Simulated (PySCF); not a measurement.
Electronic structure of Ra⁴³⁺ (radium, charge +43) at the MN15 level

Configuration: [Kr] 4d9, 2D determinant. Computed with PySCF 2.14 in an uncontracted even-tempered set (18 s from 4.7 bohr⁻², ratio 2.5; 12 p from 6.1 bohr⁻², ratio 2.5; 9 d from 6.1 bohr⁻², ratio 2.5; 4 f from 31 bohr⁻², ratio 2.7; 3 g from 47 bohr⁻², ratio 2.7), with the non-relativistic Hamiltonian (point nucleus).

* Total energy: -21938.66 hartree
* One-electron energy: -26753.63 hartree
* Hartree (Coulomb) energy: 5146.99 hartree
* Exchange-correlation energy: -332.02 hartree
* Kinetic energy: 21941.54204 hartree
* ⟨S²⟩: 0.7501
* ⟨L²⟩: 6.003
* Sum of ⟨r⟩: 9.300 bohr
* Sum of ⟨r²⟩: 2.906 bohr²
* Traceless quadrupole moment −½Σ⟨3z² − r²⟩ along its main axis: -0.0371 e·bohr²
* Density at the nucleus (Gaussians lack the cusp): 491000 bohr⁻³
* Spin density at the nucleus: -1.24 bohr⁻³
* Time after the integrals: roughly 14 core-seconds

```
shell  electrons  mean orbital energy (eV)  spread (eV)  rms radius, mean of both spins (bohr)
 1s β          1                  -93355.7            0                                 0.0199
 1s α          1                  -93355.6            0                                 0.0199
 2s β          1                  -17525.0            0                                 0.0781
 2s α          1                  -17523.2            0                                 0.0781
 2p β          3                  -17047.5        4.543                                 0.0668
 2p α          3                  -17046.9        2.825                                 0.0668
 3s α          1                   -5728.0            0                                  0.191
 3s β          1                   -5725.1            0                                  0.191
 3p α          3                   -5489.3        4.564                                  0.182
 3p β          3                   -5486.9        2.078                                  0.182
 3d α          5                   -5018.8        5.146                                  0.159
 3d β          5                   -5018.2        4.985                                  0.159
 4s β          1                   -2563.4            0                                  0.381
 4s α          1                   -2562.3            0                                  0.381
 4p β          3                   -2457.5        6.485                                  0.378
 4p α          3                   -2457.1        5.551                                  0.378
 4d α          5                   -2258.3        6.843                                  0.364
 4d β          4                   -2256.6        2.142                                  0.364
```

A non-relativistic calculation at this Z misses sizeable relativistic shifts. Spin-orbit coupling, absent here, splits the open shell strongly.
